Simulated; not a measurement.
The numbers below are computed, except where a source is named.
Species: Hf XXIII. Configuration: [Kr] 4d10 4f3.5 5d0.5 (fractional occupations, a model configuration).

Code: a radial shooting solver on a logarithmic mesh with Libxc functionals. Model: Dirac Kohn-Sham, BLYP, spin-unpolarised, spherical densities, finite nucleus; open shells fill j = l - 1/2 first; Fermi nuclear charge, rms radius 5.347 fm.

Energy parts (eV):
| part | energy |
|---|---|
| total | -405367.03 |
| kinetic | 453942.37 |
| electron-nucleus | -976084.92 |
| Hartree | 124533.71 |
| exchange-correlation | -7758.18 |

Orbitals (lengths in bohr, moments of r in powers of bohr):
orbital,occ.,eigenvalue (eV),<r^2>,<1/r>,small-component weight
1s1/2,2,-65834.03,0.0004952,83.78,7.33e-02
2s1/2,2,-11793.18,0.007588,20.30,1.65e-02
2p1/2,2,-11294.10,0.005435,20.28,1.66e-02
2p3/2,4,-10102.52,0.006642,17.22,1.51e-02
3s1/2,2,-3195.643,0.04954,7.460,5.42e-03
3p1/2,2,-2974.410,0.04556,7.375,5.36e-03
3p3/2,4,-2718.298,0.05213,6.592,4.93e-03
3d3/2,4,-2343.072,0.04062,6.477,4.81e-03
3d5/2,6,-2287.322,0.04242,6.290,4.69e-03
4s1/2,2,-1126.383,0.2290,3.265,1.93e-03
4p1/2,2,-1034.207,0.2329,3.174,1.86e-03
4p3/2,4,-968.3432,0.2605,2.914,1.71e-03
4d3/2,4,-815.6906,0.2671,2.752,1.56e-03
4d5/2,6,-802.5894,0.2758,2.691,1.53e-03
4f5/2,3.5,-612.7844,0.2701,2.439,1.27e-03
4f7/2,0,-609.7594,0.2737,2.418,1.26e-03
5d3/2,0.5,-423.5212,1.072,1.393,6.30e-04
5d5/2,0,-419.2917,1.096,1.373,6.21e-04

The highest occupied level is 5d3/2 at -423.52 eV. The configuration is held as typed, so some empty levels lie below it. The density falls to 0.001 e/bohr^3 at r = 1.75 bohr. The electron density at the nucleus is 1.209e+06 e/bohr^3. Summed over all electrons, <r^2> = 7.040 bohr^2, which gives a Langevin (diamagnetic) susceptibility term of -5.58 x 10^-6 cm^3/mol.

The run behind this took 0.17 s on one thread (processor not recorded).
